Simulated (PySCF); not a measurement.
Someone meant to run CASSCF(10,9)/STO-3G in PySCF on C2H8BrNOSi, singlet, geometry from GFN2-xTB.

PySCF was given this input:
```python
from pyscf import gto, scf, mcscf
import numpy

mol = gto.Mole()
mol.atom = '''
    Si    0.106208   -0.003251   -0.848983
    O     1.521587   -0.709399   -1.181286
    Br    0.668195    1.257780    0.875976
    N    -1.099789   -1.167965   -0.518498
    C    -0.808572   -2.414126    0.149485
    C    -2.490060   -0.801490   -0.426822
    H    -0.388875    0.870425   -1.894323
    H     1.609451   -1.344043   -1.884534
    H    -1.380599   -3.223592   -0.313657
    H    -1.075052   -2.368415    1.211449
    H     0.251819   -2.641687    0.070403
    H    -2.671248    0.106695   -0.995964
    H    -2.791607   -0.627852    0.612591
    H    -3.110012   -1.603684   -0.835557
'''
mol.basis = 'sto-3g'
mol.charge = 0
mol.spin = 0
mol.verbose = 3
mol.build()

mf = scf.RHF(mol)
mf.kernel()
mc = mcscf.CASSCF(mf, 9, 11)
mc.fix_spin_(ss=0.0)
mc.kernel()
occ = numpy.linalg.eigvalsh(mc.fcisolver.make_rdm1(mc.ci, mc.ncas, mc.nelecas))[::-1]
ss = mc.fcisolver.spin_square(mc.ci, mc.ncas, mc.nelecas)[0]
print('natural occupations', occ.round(4), ' <S^2>', round(ss, 4))
```

Output, abridged:

```
converged SCF energy = -3037.40634535464
Traceback (most recent call last):
  File "input.py", line 31, in <module>
  File "site-packages/pyscf/mcscf/mc1step.py", line 870, in kernel
  File "site-packages/pyscf/mcscf/casci.py", line 875, in check_sanity
  File "site-packages/pyscf/mcscf/casci.py", line 825, in ncore
AssertionError
```

Q: Why isn't this the intended calculation, and what should change?

A: The active electrons leave an odd number for the core. The run stops with an error: `AssertionError`. Mend: 10 active electrons.
```diff
 mf.kernel()
-mc = mcscf.CASSCF(mf, 9, 11)
+mc = mcscf.CASSCF(mf, 9, 10)
 mc.fix_spin_(ss=0.0)
```
The mended run converges to -3037.46214 Eh.
